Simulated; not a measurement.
The thallium ion Tl3+, configuration [Kr] 4d10 4f14 5s2 5p5.5 5d10 6p0.5 (fractional occupations, a model configuration). All-electron calculation, Dirac Kohn-Sham, exchange-only LDA, spin-unpolarised, spherical densities, finite nucleus; open shells fill j = l - 1/2 first; Fermi nuclear charge, rms radius 5.4759 fm. Program: a radial shooting solver on a logarithmic mesh with Libxc functionals.

Unscreened Slater integrals over Kohn-Sham orbitals (eV). Large and small components are both included. Empty in this configuration: 6p3/2.

\begin{tabular}{lr}
integral & value \\ \hline
F0(6p1/2,6p1/2) & 9.8326 \\
F0(6p1/2,5d5/2) & 11.796 \\
G3(6p1/2,5d5/2) & 1.7646 \\
F0(6p1/2,5d3/2) & 11.858 \\
G1(6p1/2,5d3/2) & 1.9876 \\
F0(6p1/2,5p3/2) & 12.222 \\
G2(6p1/2,5p3/2) & 0.79337 \\
F0(6p1/2,6p3/2) & 9.3918 \\
G2(6p1/2,6p3/2) & 5.0337 \\
F0(5d5/2,5d5/2) & 18.265 \\
F2(5d5/2,5d5/2) & 9.5375 \\
F4(5d5/2,5d5/2) & 6.3551 \\
F0(5d5/2,5d3/2) & 18.563 \\
F2(5d5/2,5d3/2) & 9.6856 \\
G2(5d5/2,5d3/2) & 9.6703 \\
G4(5d5/2,5d3/2) & 6.4474 \\
F0(5d5/2,5p3/2) & 20.440 \\
F2(5d5/2,5p3/2) & 10.317 \\
G1(5d5/2,5p3/2) & 12.636 \\
G3(5d5/2,5p3/2) & 7.8467 \\
F0(5d5/2,6p3/2) & 10.959 \\
F2(5d5/2,6p3/2) & 3.6698 \\
G1(5d5/2,6p3/2) & 1.4835 \\
G3(5d5/2,6p3/2) & 1.2756 \\
F0(5d3/2,5d3/2) & 18.878 \\
F2(5d3/2,5d3/2) & 9.8604 \\
F0(5d3/2,5p3/2) & 20.879 \\
F2(5d3/2,5p3/2) & 10.673 \\
G1(5d3/2,5p3/2) & 13.271 \\
G3(5d3/2,5p3/2) & 8.2438 \\
F0(5d3/2,6p3/2) & 11.010 \\
F2(5d3/2,6p3/2) & 3.5593 \\
G1(5d3/2,6p3/2) & 1.3224 \\
G3(5d3/2,6p3/2) & 1.1693 \\
F0(5p3/2,5p3/2) & 23.767 \\
F2(5p3/2,5p3/2) & 12.797 \\
F0(5p3/2,6p3/2) & 11.313 \\
F2(5p3/2,6p3/2) & 2.8228 \\
G0(5p3/2,6p3/2) & 0.51290 \\
G2(5p3/2,6p3/2) & 0.69441 \\
F0(6p3/2,6p3/2) & 9.0247 \\
F2(6p3/2,6p3/2) & 4.9720 \\
\end{tabular}

Timing: the run behind this needed 0.23 s of wall time on one thread of Intel Xeon Platinum 8259CL. The host was shared, so the time is rough.
